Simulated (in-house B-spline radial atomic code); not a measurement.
**Response and correlation of Ra6+**

Closed shell [Xe] 4f14 5d10 6s2 (6p1/2)2. Computed with a B-spline radial code for spherical atoms: Dirac-Hartree-Fock, relativistic RPA (time-dependent Dirac-Hartree-Fock) for the response and second-order many-body perturbation theory for correlation, no-pair Dirac-Coulomb Hamiltonian, finite nucleus.

The shells are closed in jj coupling only; the real ground state mixes other jj configurations.

Command:
```bash
python run_mb.py task.json out
```
Settings (nuclear radius in fm, box in bohr, cutoff in hartree; a minus after a letter marks j = l - 1/2):
```
basis_form          2
Z                   88
core_configuration  [Xe] 4f14 5d10 6s2 6p-2
rms_radius          5.7211
mass_number         226
speed_of_light      137.036
box_radius          9.487
lmax                7
intervals           61
virtual_cutoff      193600.0
```

Cost of the run: 24 s on 1 thread of Arm Neoverse V1 (shared host).

```
multipole (bohr³, bohr⁵, bohr⁷)  uncoupled  coupled RPA
                         dipole     5.1091       4.4605
                     quadrupole     15.629            ?
                       octupole     44.679       55.005
```

Question: What is the coupled quadrupole polarisability?

Answer: 23.649 atomic units, +51 % against the uncoupled value.

Question: Which subshells carry the dipole polarisability?

Answer: 6p1/2 45.2 %, 6s1/2 40.6 %, 5d5/2 9.8 %.

Question: What does the dipole shielding factor come to?

Answer: The dipole shielding factor is 0.931, against the exact N/Z = 82/88 = 0.932 of the non-relativistic theorem.

Dipole polarisability at imaginary frequency:

```tsv
u (Eh)	α(iu) (bohr³)
0	4.46
0.37	4.098
0.926	2.998
1.85	1.783
2.78	1.192
3.7	0.8608
5.56	0.5081
7.41	0.3374
9.26	0.2425
13	0.1453
18.5	0.08511
27.8	0.04553
37	0.02896
55.6	0.01478
92.6	0.006053
185	0.001674
```

Question: What dispersion coefficients follow for two such ions (the dispersion part alone)?

Answer: C6 = (3/π)∫α(iu)²du = 22.54 hartree·bohr⁶ and C8 = 385.2 hartree·bohr⁸.

Lowest J = 1 odd-parity excitations:

| energy (eV) | oscillator strength | leading channel | weight |
| --- | --- | --- | --- |
| 24.618 | 0.582 | 6s1/2 → p3/2 | 0.91 |
| 30.08 | 2.73 | 6p1/2 → d3/2 | 0.926 |
| 34.264 | 0.381 | 6p1/2 → s1/2 | 0.994 |
| 51.444 | 0.0484 | 6p1/2 → d3/2 | 0.979 |
| 53.29 | 0.057 | 6p1/2 → s1/2 | 0.995 |
| 56.657 | 0.0548 | 6s1/2 → p1/2 | 0.964 |
| 59.674 | 0.0232 | 6s1/2 → p3/2 | 0.98 |
| 62.531 | 0.522 | 5d5/2 → p3/2 | 0.801 |

Second-order correlation energy by the highest angular momentum of the excited pair (hartree): s -0.03626, p -0.3139, d -0.8478, f -1.882, g -1.572, h -0.5681, i -0.2619, k -0.1319.

Question: What is the second-order correlation energy at the partial-wave limit?

Answer: The listed waves sum to -5.6137 hartree; extrapolating the increments as (l + 1/2)⁻⁴ gives -5.8833 hartree, -1.95 eV per electron.
